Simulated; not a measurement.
Isolated molecules relaxed with PBE0-D4/def2-TZVP; ΔE leaves out vibrations. CCSD(T)/CBS adds triple-zeta CCSD(T) − MP2 to the extrapolated MP2 energy (def2 sets, frozen cores). This one scheme is used for every species. DFT in def2-TZVPP. HSE06 is defined as in plane-wave codes. For Br outer-core shells are correlated without core-valence functions, which leaves a few kJ/mol of doubt a bond. Scalar relativity is left out up to krypton. One conformer a species, not always the lowest.

Consider the ligand exchange at the Si–C bond: `CC[SiH2]Br` + `BO` → `BO[SiH2]Br` + ethane.

`CC[SiH2]Br`:

```xyz
11

C    -0.049   -0.734   -1.277
C     0.662    0.073   -0.193
Si   -0.484    0.545    1.201
Br    0.623    1.718    2.739
H     0.637   -1.002   -2.085
H    -0.874   -0.171   -1.723
H    -0.464   -1.664   -0.880
H     1.498   -0.493    0.230
H     1.091    0.991   -0.607
H    -1.601    1.395    0.718
H    -1.038   -0.656    1.876
```

`BO`:

Z-matrix (Å, degrees):
```
B
O 1 1.348
H 1 1.196 2 116.8
H 1 1.202 2 120.7 3 -180.0
H 2 0.961 1 113.5 3 180.0
```

`BO[SiH2]Br`:

Cartesian coordinates in Å:
```
B -1.303 0.889 0.200
O -0.433 -0.045 0.647
Si 0.996 -0.568 0.018
Br 0.647 -2.407 -1.154
H -1.057 1.505 -0.803
H -2.300 1.075 0.836
H 1.565 0.453 -0.888
H 1.886 -0.901 1.146
```

`CC`:

```xyz
8

C    -0.340   -0.450    0.509
C     0.340    0.450   -0.509
H    -1.074   -1.105    0.034
H     0.383   -1.086    1.025
H    -0.865    0.134    1.269
H     1.074    1.105   -0.034
H    -0.383    1.086   -1.025
H     0.865   -0.134   -1.269
```

Problem. Is it downhill or uphill in electronic energy at CCSD(T)/CBS, and by how much? (Best estimate.)

Solution. Computed: Downhill: ΔE = -0.94 eV.

Problem. What do these levels give: BLYP-D4, r2SCANh-D4, r2SCAN0-D4, CAM-B3LYP-D4, ωB97M-V, revPBE, HSE06, MP2/def2-SVP, MP2/def2-TZVPP, MP2/def2-QZVPP, HF/CBS(def2), MP2/CBS(def2)? (Best estimate.)

Solution. The calculation gave: BLYP-D4 -0.93, r2SCANh-D4 -0.93, r2SCAN0-D4 -0.94, CAM-B3LYP-D4 -0.99, ωB97M-V -0.91, revPBE -0.82, HSE06 -0.86, MP2/def2-SVP -0.85, MP2/def2-TZVPP -0.94, MP2/def2-QZVPP -0.95, HF/CBS(def2) -1.18, MP2/CBS(def2) -0.95 eV.

Largest T1 diagnostic among the species: 0.014.

At CCSD(T), def2-SVP lies +0.10 eV from the extrapolated value and def2-TZVPP +0.00 eV. In def2-TZVPP, CCSD(T) changes the Hartree–Fock value by +0.23 eV (the triples alone add +0.03 eV) and MP2 changes it by +0.22 eV.

Wall-clock times of runs on species here (5 to 11 atoms): BLYP-D4/def2-TZVPP single point (4 runs), 0.6 to 1.8 s each on 2 to 4 threads; CCSD(T)/def2-SVP single point (4 runs), 0.3 to 4.5 s each on 2 to 4 threads; r2SCAN0-D4/def2-TZVPP single point (4 runs), 0.95 to 4.6 s each on 2 to 4 threads; wB97M-V/def2-TZVPP single point (4 runs), 2.7 to 9 s each on 2 to 4 threads; MP2/def2-QZVPP single point (2 runs), 15 to 19 s each on 4 threads; CCSD(T)/def2-QZVPP single point (2 runs), 37 s to 4.8 min each on 2 threads. They ran on Arm Neoverse V2 or Intel Xeon Platinum 8581C (where recorded). Some hosts were shared with other jobs. The program was a development build.
